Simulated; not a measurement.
All-electron atom: the silver ion Ag25+ in [Ar] 3d4 (the NIST ground configuration).

Calculated with a radial shooting solver on a logarithmic mesh with Libxc functionals: Dirac Kohn-Sham, PBE, spin-unpolarised, spherical densities, point nucleus; open shells fill j = l - 1/2 first.

Energy parts (eV):
| part | energy |
|---|---|
| total | -134360.197 |
| kinetic | 141129.919 |
| electron-nucleus | -302389.337 |
| Hartree | 30019.825 |
| exchange-correlation | -3120.604 |

Orbitals (lengths in bohr, moments of r in powers of bohr; r(90%) holds 90 % of the orbital's charge):
[
 {"orbital": "1s1/2", "occ.": "2", "eigenvalue (eV)": "-26349.10", "<r^2>": "0.001308", "<r>": "0.03111", "r(90%)": "0.0558", "<r^4>": "4.451e-06", "small-component weight": "2.96e-02"},
 {"orbital": "2s1/2", "occ.": "2", "eigenvalue (eV)": "-4743.920", "<r^2>": "0.02115", "<r>": "0.1338", "r(90%)": "0.207", "<r^4>": "0.0007669", "small-component weight": "6.27e-03"},
 {"orbital": "2p1/2", "occ.": "2", "eigenvalue (eV)": "-4486.594", "<r^2>": "0.01579", "<r>": "0.1135", "r(90%)": "0.186", "<r^4>": "0.0004979", "small-component weight": "6.26e-03"},
 {"orbital": "2p3/2", "occ.": "4", "eigenvalue (eV)": "-4309.783", "<r^2>": "0.01708", "<r>": "0.1185", "r(90%)": "0.192", "<r^4>": "0.0005721", "small-component weight": "6.02e-03"},
 {"orbital": "3s1/2", "occ.": "2", "eigenvalue (eV)": "-1566.844", "<r^2>": "0.1360", "<r>": "0.3455", "r(90%)": "0.504", "<r^4>": "0.02749", "small-component weight": "2.03e-03"},
 {"orbital": "3p1/2", "occ.": "2", "eigenvalue (eV)": "-1468.613", "<r^2>": "0.1284", "<r>": "0.3332", "r(90%)": "0.497", "<r^4>": "0.02551", "small-component weight": "1.99e-03"},
 {"orbital": "3p3/2", "occ.": "4", "eigenvalue (eV)": "-1431.544", "<r^2>": "0.1349", "<r>": "0.3418", "r(90%)": "0.508", "<r^4>": "0.02805", "small-component weight": "1.93e-03"},
 {"orbital": "3d3/2", "occ.": "4", "eigenvalue (eV)": "-1270.246", "<r^2>": "0.1086", "<r>": "0.3050", "r(90%)": "0.472", "<r^4>": "0.02033", "small-component weight": "1.82e-03"},
 {"orbital": "3d5/2", "occ.": "0", "eigenvalue (eV)": "-1262.133", "<r^2>": "0.1103", "<r>": "0.3077", "r(90%)": "0.475", "<r^4>": "0.02092", "small-component weight": "1.80e-03"},
 {"orbital": "4s1/2", "occ.": "0", "eigenvalue (eV)": "-756.5425", "<r^2>": "0.5329", "<r>": "0.6890", "r(90%)": "0.971", "<r^4>": "0.3912", "small-component weight": "8.90e-04"},
 {"orbital": "4p1/2", "occ.": "0", "eigenvalue (eV)": "-716.9328", "<r^2>": "0.5376", "<r>": "0.6897", "r(90%)": "0.981", "<r^4>": "0.4042", "small-component weight": "8.63e-04"},
 {"orbital": "4p3/2", "occ.": "0", "eigenvalue (eV)": "-704.7737", "<r^2>": "0.5564", "<r>": "0.7018", "r(90%)": "0.998", "<r^4>": "0.4321", "small-component weight": "8.46e-04"}
]

The highest occupied level is 3d3/2 at -1270.2 eV. The density falls to 0.001 e/bohr^3 at r = 1.02 bohr. Summed over all electrons, <r^2> = 1.647 bohr^2, which gives a Langevin (diamagnetic) susceptibility term of -1.3 x 10^-6 cm^3/mol. For comparison, the ionisation energy in NIST's Atomic Spectra Database is 1308 eV (theoretical). In exact Kohn-Sham theory the highest level is minus the ionisation energy, but local and semilocal functionals leave it too shallow, through self-interaction and a potential that decays too fast; potentials with the right tail come closer.

Beside tabulated values, note that spin-unpolarised runs miss the spin-polarisation part of the exchange energy of open shells.

Run time: the run behind this took 0.1 s of wall time on one thread (processor not recorded).
